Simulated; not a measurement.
CdMe(OMe) (C2H6CdO). Total charge 0; singlet. Geometry PBE0-D4/def2-SVP.

```xyz
10

Cd   -0.120   -0.233    0.597
C    -0.138    0.432    2.576
H    -0.606    1.425    2.638
H     0.887    0.500    2.966
H    -0.710   -0.266    3.205
O    -0.140   -1.005   -1.221
C     0.144   -0.350   -2.408
H    -0.562    0.475   -2.648
H     0.080   -1.064   -3.253
H     1.165    0.087   -2.452
```

In the def2 sets Cd takes a core potential; there is no spin–orbit coupling.

Problem. Estimate the orbital energies around the gap (eV) with PBE-D4/def2-SVP, PBE-D4/def2-TZVP, PBE-D4/def2-TZVPD, BLYP-D4/def2-TZVP, PBE0-D4/def2-TZVPD.

Solution. 
| orbital | PBE-D4/def2-SVP | PBE-D4/def2-TZVP | PBE-D4/def2-TZVPD | BLYP-D4/def2-TZVP | PBE0-D4/def2-TZVPD |
| --- | --- | --- | --- | --- | --- |
| HOMO−5 | -9.57 | -9.68 | -9.71 | -9.59 | -11.22 |
| HOMO−4 | -9.42 | -9.52 | -9.55 | -9.45 | -11.04 |
| HOMO−3 | -9.22 | -9.32 | -9.35 | -9.21 | -10.87 |
| HOMO−2 | -7.16 | -7.26 | -7.29 | -7.15 | -8.37 |
| HOMO−1 | -5.52 | -5.70 | -5.76 | -5.61 | -7.07 |
| HOMO | -5.10 | -5.28 | -5.34 | -5.21 | -6.79 |
| LUMO | -1.17 | -1.36 | -1.45 | -1.34 | -0.68 |
| LUMO+1 | -0.70 | -0.78 | -0.84 | -0.79 | -0.15 |
| LUMO+2 | -0.63 | -0.70 | -0.74 | -0.69 | -0.06 |
| LUMO+3 | 1.22 | 0.81 | 0.30 | 0.78 | 0.93 |
| LUMO+4 | 2.05 | 1.51 | 0.56 | 1.45 | 1.22 |
| LUMO+5 | 2.96 | 2.38 | 1.61 | 2.35 | 2.22 |

Wall time of the runs with 10 atoms in the input: PBE-D4/def2-SVP single point, 1.5 s; PBE-D4/def2-TZVP single point, 2.1 s; BLYP-D4/def2-TZVP single point, 2.4 s; PBE-D4/def2-TZVPD single point, 3.1 s; PBE0-D4/def2-TZVPD single point, 3.9 s. They ran on 4 threads of Intel Xeon at 2.5 GHz. The times give a sense of scale, and aren't a controlled comparison. The hosts were shared with other jobs. The program was a development build.
